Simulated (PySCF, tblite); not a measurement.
Isomers of C5H13FSi2. All values are computed: GFN2-xTB (tblite) harmonic vibrations without scaling, gas phase. Against measured fundamentals such values can be off by several per cent, at times by over 20. Modes of hydrogen on silicon can be 10 to 20 % off. One conformer each.

Electronic energies: PBE0/pcSseg-1 single points on the GFN2-xTB geometries (PySCF, gas phase).

| SMILES | electronic energy, lowest = 0 (kJ/mol) |
| --- | --- |
| C[C@@H](F)/C=C\C([SiH3])[SiH3] | 18.1 |
| C=C(C)[SiH2][C@@H](F)C[SiH3] | 24.5 |
| CC[SiH2]C/C([SiH3])=C/F | 0.0 |
| C=CC([SiH3])([SiH3])CCF | 54.6 |

Q: How do GFN2-xTB zero-point energies change the relative energies?

A: 
| SMILES | ZPE (kJ/mol) | of it from modes above 1550 cm⁻¹ | electronic (kJ/mol) | with ZPE, lowest = 0 (kJ/mol) | lowest mode (cm⁻¹) | rings |
| --- | --- | --- | --- | --- | --- | --- |
| CC[SiH2]C/C([SiH3])=C/F | 411.1 | 220.9 | 0.0 | 0.0 | 18 | 0 |
| C[C@@H](F)/C=C\C([SiH3])[SiH3] | 405.3 | 217.5 | 18.1 | 12.4 | 24 | 0 |
| C=C(C)[SiH2][C@@H](F)C[SiH3] | 409.8 | 221.3 | 24.5 | 23.2 | 28 | 0 |
| C=CC([SiH3])([SiH3])CCF | 407.1 | 217.3 | 54.6 | 50.6 | 63 | 0 |

The zero-point energies span 5.8 kJ/mol, from `C[C@@H](F)/C=C\C([SiH3])[SiH3]` to `CC[SiH2]C/C([SiH3])=C/F`. The order is unchanged.

Q: And how do the electronic energies of GFN2-xTB itself compare?

A: `CC[SiH2]C/C([SiH3])=C/F` 19.5; `C[C@@H](F)/C=C\C([SiH3])[SiH3]` 0.0; `C=C(C)[SiH2][C@@H](F)C[SiH3]` 42.5; `C=CC([SiH3])([SiH3])CCF` 24.5 kJ/mol, lowest = 0. Against the energies above, taken from the same isomer `CC[SiH2]C/C([SiH3])=C/F`, the largest difference is 49.6 kJ/mol.

Wall-clock times with 21 atoms in the input: PBE0/pcSseg-1 NMR shielding in PySCF (4 runs), 59 to 99 s each. They ran on one thread of various Arm Neoverse and Intel Xeon processors. The times give a sense of scale. The hosts were shared, so the times are rough.
